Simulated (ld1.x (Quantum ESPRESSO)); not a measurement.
# Building the TM semilocal potential for Pu (Z = 94) (PBE, scalar-relativistic).

The input file (ld1.x (Quantum ESPRESSO) 7.5):

```
&input
   title='Pu', zed=94., rel=1, dft='PBE', iswitch=3,
   config='[Rn] 5f6 6d0.5 7s1.5 7p0',
   nld=4, rlderiv=3.55, eminld=-4.0, emaxld=5.0, deld=0.02
 /
 &inputp
   pseudotype=1, tm=.true., lloc=3,
   nlcc=.true., rcore=1.05,
   file_pseudopw='Pu.pp', file_wfcaegen='ae.wfc', file_wfcncgen='nc.wfc'
 /
4
7S  1  0   1.50   0.00  2.90  2.90  0.0
6P  2  1   6.00   0.00  2.70  2.70  0.0
6D  3  2   0.50   0.00  3.25  3.25  0.0
5F  4  3   6.00   0.00  1.75  1.75  0.0
 &test
   configts(1)='5f6 6p6 6d0.5 7s1.5 7p0'
 /
```

Command:

```bash
ld1.x < Pu.in > Pu.out
```

Resulting log (shortened: banner, matrices, multipoles, cross overlaps and the repeated all-electron block are left out):

```
Program LD1 v.7.5
     --------------------------- All-electron run ----------------------------

     Pu
     scalar relativistic calculation

     atomic number is 94.00
     dft =PBE   lsd =0 sic =0 latt =0  beta=0.20 tr2=1.0E-14
     Exchange-correlation= PBE
                           (   1   4   3   4   0   0   0)
     mesh =1293 r(mesh) = 100.15362 a.u. xmin = -7.00 dx = 0.01250
     1 Ry =  13.60569312 eV, c = 137.03599908

     n l     nl                  e(Ry)          e(Ha)          e(eV)
     1 0     1S 1( 2.00)     -8996.9825     -4498.4912   -122410.1824
     2 0     2S 1( 2.00)     -1695.9793      -847.9896    -23074.9738
     2 1     2P 1( 6.00)     -1396.7622      -698.3811    -19003.9182
     3 0     3S 1( 2.00)      -431.0699      -215.5349     -5865.0042
     3 1     3P 1( 6.00)      -348.5082      -174.2541     -4741.6958
     4 0     4S 1( 2.00)      -111.1283       -55.5642     -1511.9778
     4 1     4P 1( 6.00)       -84.2040       -42.1020     -1145.6534
     3 2     3D 1(10.00)      -279.5971      -139.7986     -3804.1125
     5 0     5S 1( 2.00)       -24.7783       -12.3891      -337.1258
     5 1     5P 1( 6.00)       -16.3731        -8.1865      -222.7671
     4 2     4D 1(10.00)       -58.0345       -29.0173      -789.5996
     6 0     6S 1( 2.00)        -3.5816        -1.7908       -48.7299
     5 2     5D 1(10.00)        -7.7709        -3.8855      -105.7286
     4 3     4F 1(14.00)       -30.5938       -15.2969      -416.2499
     6 1     6P 1( 6.00)        -1.6259        -0.8129       -22.1209
     5 3     5F 1( 6.00)        -0.1262        -0.0631        -1.7172
     6 2     6D 1( 0.50)        -0.0875        -0.0438        -1.1908
     7 0     7S 1( 1.50)        -0.2760        -0.1380        -3.7549
     7 1     7P 1( 0.00)        -0.0698        -0.0349        -0.9498

     final scf error:  6.1E-15 reached in  41 iterations

     Etot =  -59142.011877 Ry,  -29571.005938 Ha, -804668.064274 eV

     Ekin =   70328.381019 Ry,   35164.190509 Ha,  956866.369976 eV
     Encl = -150438.841532 Ry,  -75219.420766 Ha,-2046824.711668 eV
     Eh   =   21950.210863 Ry,   10975.105432 Ha,  298647.832988 eV
     Exc  =    -981.762226 Ry,    -490.881113 Ha,  -13357.555569 eV

     normalization and overlap integrals

     s(1S/1S) =  1.000000  <r> =   0.0132  <r2> =    0.0002  r(max) =   0.0078
     s(2S/2S) =  1.000000  <r> =   0.0554  <r2> =    0.0037  r(max) =   0.0465
     s(2P/2P) =  1.000000  <r> =   0.0520  <r2> =    0.0033  r(max) =   0.0400
     s(3S/3S) =  1.000000  <r> =   0.1430  <r2> =    0.0235  r(max) =   0.1329
     s(3P/3P) =  1.000000  <r> =   0.1479  <r2> =    0.0254  r(max) =   0.1362
     s(4S/4S) =  1.000000  <r> =   0.3091  <r2> =    0.1078  r(max) =   0.2957
     s(4P/4P) =  1.000000  <r> =   0.3340  <r2> =    0.1266  r(max) =   0.3148
     s(3D/3D) =  1.000000  <r> =   0.1347  <r2> =    0.0212  r(max) =   0.1115
     s(5S/5S) =  1.000000  <r> =   0.6390  <r2> =    0.4562  r(max) =   0.6106
     s(5P/5P) =  1.000000  <r> =   0.7209  <r2> =    0.5831  r(max) =   0.6748
     s(4D/4D) =  1.000000  <r> =   0.3462  <r2> =    0.1378  r(max) =   0.3188
     s(6S/6S) =  1.000000  <r> =   1.4164  <r2> =    2.2434  r(max) =   1.2927
     s(5D/5D) =  1.000000  <r> =   0.8432  <r2> =    0.8075  r(max) =   0.7647
     s(4F/4F) =  1.000000  <r> =   0.3404  <r2> =    0.1354  r(max) =   0.2744
     s(6P/6P) =  1.000000  <r> =   1.7800  <r2> =    3.5789  r(max) =   1.5593
     s(5F/5F) =  1.000000  <r> =   1.4491  <r2> =    2.7749  r(max) =   0.9942
     s(6D/6D) =  1.000000  <r> =   3.8109  <r2> =   18.2977  r(max) =   2.5073
     s(7S/7S) =  1.000000  <r> =   4.1664  <r2> =   19.7551  r(max) =   3.5138
     s(7P/7P) =  1.000000  <r> =   6.5939  <r2> =   50.3599  r(max) =   5.3079

     ------------------------ End of All-electron run ------------------------

     --------------------- Generating NC pseudopotential ---------------------

      Generating local pot.: lloc=3, matching radius rcloc =   1.7500

      Computing core charge for nlcc:

       r > 1.06 : true rho core
       r < 1.06 : rho core = a sin(br)/r    a=  25.79  b=   2.46

      Integrated core pseudo-charge :  16.00

      Wfc   7S  rcut= 2.877  Using Troullier-Martins method

      Wfc   6P  rcut= 2.669  Using Troullier-Martins method

      Wfc   6D  rcut= 3.260  Using Troullier-Martins method

     ------------------- End of pseudopotential generation -------------------

     Computing logarithmic derivative in   3.53592

       Warning: n=3, l=1 expected 1 nodes, found 0
       Setting wfc to zero for this iteration
       (This warning will only be printed once per wavefunction)

     Computing logarithmic derivative in   3.53592
     Computing the partial wave expansion
     R is outside the sphere for l=    0 j= 0.00
     R is outside the sphere for l=    1 j= 0.00
     R is outside the sphere for l=    2 j= 0.00
       no projector for channel:   3

     ---------------------- Testing the pseudopotential ----------------------

     Pu
     scalar relativistic calculation

     atomic number is 94.00   valence charge is 14.00
     dft =PBE   lsd =0 sic =0 latt =0  beta=0.20 tr2=1.0E-14
     mesh =1293 r(mesh) = 100.15362 xmin = -7.00 dx = 0.01250

     n l     nl             e AE (Ry)        e PS (Ry)    De AE-PS (Ry)
     4 3     5F   1( 6.00)       -0.12621       -0.12621       -0.00000
     2 1     6P   1( 6.00)       -1.62586       -1.62586        0.00000
     3 2     6D   1( 0.50)       -0.08752       -0.08752       -0.00000
     1 0     7S   1( 1.50)       -0.27598       -0.27598        0.00000
     3 1     7P   1( 0.00)       -0.06981       -0.06981        0.00000

     eps = 4.7E-15  iter = 15

     Etot =  -59142.011877 Ry,  -29571.005938 Ha, -804668.064274 eV
     Etotps =  -135.147720 Ry,     -67.573860 Ha,   -1838.778403 eV

     Ekin =      81.608873 Ry,      40.804437 Ha,    1110.345285 eV
     Encl =    -278.708035 Ry,    -139.354017 Ha,   -3792.015993 eV
     Ehrt =      95.361001 Ry,      47.680500 Ha,    1297.452510 eV
     Ecxc =     -50.177144 Ry,     -25.088572 Ha,    -682.694819 eV
     (Ecc =     -31.091624 Ry,     -15.545812 Ha,    -423.023089 eV)
     Epseu=      16.767585 Ry,       8.383792 Ha,     228.134614 eV

     ---------------------- End of pseudopotential test ----------------------
```

Generation and configuration tests took about 2.2 s on one core of a shared server CPU.

Transferability test of the new file with ld1.x, input:

```
&input
   title='Pu', zed=94., rel=1, dft='PBE', iswitch=2,
   config='[Rn] 5f6 6d0.5 7s1.5 7p0'
 /
 &test
   file_pseudo='Pu.pp', nconf=8,
   configts(1)='5f6 6p6 6d0.5 7s1.5 7p0',
   configts(2)='5f6 6p6 6d0 7s2 7p0',
   configts(3)='5f6 6p6 6d0 7s1 7p0',
   configts(4)='5f6 6p6 6d0 7s0 7p0',
   configts(5)='5f6 6p6 6d0 7s1.5 7p0',
   configts(6)='5f6 6p6 6d0 7s0 7p1',
   configts(7)='5f5 6p6 6d0 7s0 7p0',
   configts(8)='5f5 6p6 6d1 7s1 7p0'
 /
```

```bash
ld1.x < Pu.test.in > Pu.test.out
```

Pseudopotential blocks of its output, shortened (energy terms left out; the distinct warnings before each block abridged to one line each):

```
     Warning: n=3, l=1 expected 1 nodes, found 0
     ---------------------- Testing the pseudopotential ----------------------

     n l     nl             e AE (Ry)        e PS (Ry)    De AE-PS (Ry)
     4 3     5F   1( 6.00)       -0.12621       -0.12621       -0.00000
     2 1     6P   1( 6.00)       -1.62586       -1.62586        0.00000
     3 2     6D   1( 0.50)       -0.08752       -0.08752       -0.00000
     1 0     7S   1( 1.50)       -0.27598       -0.27598       -0.00000
     3 1     7P   1( 0.00)       -0.06981       -0.06981        0.00000

     eps = 5.0E-15  iter = 18

     Etot =  -59142.011877 Ry,  -29571.005938 Ha, -804668.064274 eV
     Etotps =  -135.147720 Ry,     -67.573860 Ha,   -1838.778411 eV

     ---------------------- End of pseudopotential test ----------------------

          ---------------------- Testing the pseudopotential ----------------------

     n l     nl             e AE (Ry)        e PS (Ry)    De AE-PS (Ry)
     4 3     5F   1( 6.00)       -0.14494       -0.14602        0.00108
     2 1     6P   1( 6.00)       -1.64495       -1.64553        0.00058
     3 2     6D   1( 0.00)       -0.09671       -0.09671       -0.00001
     1 0     7S   1( 2.00)       -0.28310       -0.28288       -0.00023
     3 1     7P   1( 0.00)       -0.07073       -0.07073        0.00000

     eps = 7.0E-15  iter = 20

     Etot =  -59142.105551 Ry,  -29571.052776 Ha, -804669.338780 eV
     Etotps =  -135.241406 Ry,     -67.620703 Ha,   -1840.053067 eV
     dEtot_ae =      -0.093674 Ry
     dEtot_ps =      -0.093686 Ry,   Delta E=       0.000011 Ry

     ---------------------- End of pseudopotential test ----------------------

          ---------------------- Testing the pseudopotential ----------------------

     n l     nl             e AE (Ry)        e PS (Ry)    De AE-PS (Ry)
     4 3     5F   1( 6.00)       -0.59616       -0.59339       -0.00276
     2 1     6P   1( 6.00)       -2.10159       -2.09969       -0.00189
     3 2     6D   1( 0.00)       -0.50007       -0.49992       -0.00015
     1 0     7S   1( 1.00)       -0.65609       -0.65644        0.00035
     3 1     7P   1( 0.00)       -0.37251       -0.37251        0.00000

     eps = 2.8E-15  iter = 12

     Etot =  -59141.640527 Ry,  -29570.820263 Ha, -804663.011794 eV
     Etotps =  -134.776003 Ry,     -67.388001 Ha,   -1833.720932 eV
     dEtot_ae =       0.371350 Ry
     dEtot_ps =       0.371718 Ry,   Delta E=      -0.000367 Ry

     ---------------------- End of pseudopotential test ----------------------

          ---------------------- Testing the pseudopotential ----------------------

     n l     nl             e AE (Ry)        e PS (Ry)    De AE-PS (Ry)
     4 3     5F   1( 6.00)       -1.11818       -1.11192       -0.00627  !
     2 1     6P   1( 6.00)       -2.62665       -2.62374       -0.00290
     3 2     6D   1( 0.00)       -0.96608       -0.96773        0.00165
     1 0     7S   1( 0.00)       -1.07276       -1.07652        0.00376
     3 1     7P   1( 0.00)       -0.71379       -0.71379        0.00000

     eps = 5.6E-15  iter = 13

     Etot =  -59140.779090 Ry,  -29570.389545 Ha, -804651.291352 eV
     Etotps =  -133.912306 Ry,     -66.956153 Ha,   -1821.969738 eV
     dEtot_ae =       1.232787 Ry
     dEtot_ps =       1.235415 Ry,   Delta E=      -0.002628 Ry

     ---------------------- End of pseudopotential test ----------------------

          ---------------------- Testing the pseudopotential ----------------------

     n l     nl             e AE (Ry)        e PS (Ry)    De AE-PS (Ry)
     4 3     5F   1( 6.00)       -0.36047       -0.35980       -0.00067
     2 1     6P   1( 6.00)       -1.86333       -1.86269       -0.00064
     3 2     6D   1( 0.00)       -0.28923       -0.28905       -0.00017
     1 0     7S   1( 1.50)       -0.46342       -0.46331       -0.00012
     3 1     7P   1( 0.00)       -0.21445       -0.21445        0.00000

     eps = 7.3E-15  iter = 12

     Etot =  -59141.919684 Ry,  -29570.959842 Ha, -804666.809919 eV
     Etotps =  -135.055433 Ry,     -67.527717 Ha,   -1837.522779 eV
     dEtot_ae =       0.092193 Ry
     dEtot_ps =       0.092287 Ry,   Delta E=      -0.000094 Ry

     ---------------------- End of pseudopotential test ----------------------

          BEWARE! Errors in PS-KS equations
     ---------------------- Testing the pseudopotential ----------------------

     n l     nl             e AE (Ry)        e PS (Ry)    De AE-PS (Ry)
     4 3     5F   1( 6.00)       -0.70088       -1.11192        0.41104  !
     2 1     6P   1( 6.00)       -2.20823       -2.62374        0.41551  !
     3 2     6D   1( 0.00)       -0.58038       -0.37522       -0.20517  !
     1 0     7S   1( 0.00)       -0.72093       -0.44625       -0.27469  !
     3 1     7P   1( 1.00)       -0.43077       -0.43077        0.00000

     eps = 6.6E-15  iter = 28

     Etot =  -59141.353572 Ry,  -29570.676786 Ha, -804659.107582 eV
     Etotps =  -134.343078 Ry,     -67.171539 Ha,   -1827.830686 eV
     dEtot_ae =       0.658305 Ry
     dEtot_ps =       0.804643 Ry,   Delta E=      -0.146338 Ry

     ---------------------- End of pseudopotential test ----------------------

          ---------------------- Testing the pseudopotential ----------------------

     n l     nl             e AE (Ry)        e PS (Ry)    De AE-PS (Ry)
     4 3     5F   1( 5.00)       -2.08319       -2.07323       -0.00996  !
     2 1     6P   1( 6.00)       -3.50697       -3.50665       -0.00032
     3 2     6D   1( 0.00)       -1.67300       -1.67230       -0.00070
     1 0     7S   1( 0.00)       -1.66001       -1.66684        0.00682  !
     3 1     7P   1( 0.00)       -1.19864       -1.19864        0.00000

     eps = 2.7E-15  iter = 12

     Etot =  -59139.186885 Ry,  -29569.593443 Ha, -804629.628305 eV
     Etotps =  -132.331207 Ry,     -66.165604 Ha,   -1800.457797 eV
     dEtot_ae =       2.824992 Ry
     dEtot_ps =       2.816513 Ry,   Delta E=       0.008478 Ry

     ---------------------- End of pseudopotential test ----------------------

          ---------------------- Testing the pseudopotential ----------------------

     n l     nl             e AE (Ry)        e PS (Ry)    De AE-PS (Ry)
     4 3     5F   1( 5.00)       -0.83759       -0.83398       -0.00361
     2 1     6P   1( 6.00)       -2.27484       -2.27514        0.00029
     3 2     6D   1( 1.00)       -0.57997       -0.57659       -0.00338
     1 0     7S   1( 1.00)       -0.70517       -0.70093       -0.00424
     3 1     7P   1( 0.00)       -0.39785       -0.39785        0.00000

     eps = 3.4E-15  iter = 12

     Etot =  -59141.462355 Ry,  -29570.731178 Ha, -804660.587654 eV
     Etotps =  -134.602700 Ry,     -67.301350 Ha,   -1831.363035 eV
     dEtot_ae =       0.549521 Ry
     dEtot_ps =       0.545020 Ry,   Delta E=       0.004501 Ry

     ---------------------- End of pseudopotential test ----------------------
```
